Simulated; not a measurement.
Program: an electronic-structure code. Geometries: PBE0-D4/def2-TZVP. ΔE: electronic, gas phase. CCSD(T)/CBS is the MP2 limit (def2-TZVPP, def2-QZVPP) plus CCSD(T) − MP2 in def2-TZVPP, frozen cores. This one scheme is used for every species. Functionals use def2-TZVPP. B3LYP here is the variant with VWN-RPA as its local correlation; programs differ in this. One conformer a species, not always the lowest.

Reaction (silylene formation by 1,1-elimination): `O=CNC(F)[SiH3]` → `O=CNCF` + `[SiH2]`

`O=CNC(F)[SiH3]`:

Z-matrix (Å, degrees):
```
C
F 1 1.402
Si 1 1.906 2 108.1
N 1 1.416 2 110.3 3 -123.6
H 1 1.093 2 106.7 3 120.8
H 3 1.487 1 107.8 2 -70.9
H 3 1.485 1 108.5 2 170.5
H 3 1.482 1 109.7 2 49.5
C 4 1.368 1 122.7 2 -95.7
H 4 1.007 1 119.1 2 75.2
O 9 1.203 4 125.0 1 -5.5
H 9 1.105 4 112.0 1 175.9
```

`O=CNCF`:

```xyz
9

O     0.869    1.775    0.278
C     0.167    1.243   -0.540
N    -0.221   -0.066   -0.506
C     0.072   -0.916    0.585
F    -0.976   -0.951    1.488
H    -0.222    1.767   -1.432
H    -0.867   -0.383   -1.210
H     0.950   -0.529    1.099
H     0.228   -1.940    0.239
```

`[SiH2]`:

Cartesian coordinates in Å:
```
Si -0.389 -0.508 -0.312
H 0.099 0.874 -0.735
H 0.290 -0.366 1.047
```

```csv
level,ΔE (kcal/mol),difference from CCSD(T)/CBS
r2SCAN-D4,55.2,5.1
PBE0-D4,52.8,2.7
B3LYP-D4,49.5,-0.6
ωB97M-V,49.4,-0.7
PBE,49.8,-0.3
r2SCAN,54.6,4.5
PBE0,51.0,0.9
MP2/def2-TZVPP,52.6,2.5
SCS-MP2/def2-TZVPP,49.8,-0.3
CCSD/def2-TZVPP,46.9,-3.2
CCSD(T)/def2-TZVPP,48.3,-1.8
HF/def2-QZVPP,43.8,-6.3
MP2/def2-QZVPP,53.7,3.6
SCS-MP2/def2-QZVPP,51.0,0.9
MP2/CBS(def2),54.5,4.4
CCSD/CBS(def2),48.8,-1.3
CCSD(T)/CBS,50.1,0
```

Largest T1 diagnostic among the species: 0.015.

The D4 term adds +3.2 kcal/mol with B3LYP and +1.8 kcal/mol with PBE0; it sums over pairs of atoms, weighted by their polarisabilities, and B3LYP, whose exchange is more repulsive, gets the larger term. In def2-TZVPP, CCSD(T) changes the Hartree–Fock value by +4.6 kcal/mol (the triples alone add +1.4 kcal/mol) and MP2 changes it by +9.0 kcal/mol.

CCSD(T)/CBS has its own doubt, a few kJ/mol and more with outer-core shells, so smaller differences from it don't rank the levels.

Wall-clock times of runs on species here (3 to 12 atoms): CCSD(T)/def2-QZVPP single point, 2.1 s on 2 threads; B3LYP-D4/def2-TZVPP single point (3 runs), 0.3 to 6 s each on 2 to 4 threads; B97M-V/def2-TZVPP single point (2 runs), 0.65 to 8 s each on 2 threads; wB97M-V/def2-TZVPP single point (3 runs), 0.85 to 13 s each on 2 to 4 threads; PBE0-D4/def2-TZVP relaxation (3 runs), 1.3 to 81 s each on 2 to 4 threads; CCSD(T)/def2-TZVPP single point (3 runs), 0.35 s to 5.6 min each on 2 to 4 threads. They ran on AMD EPYC 7B13 or Arm Neoverse V2 (where recorded). Some hosts were shared, and the program was a development build.
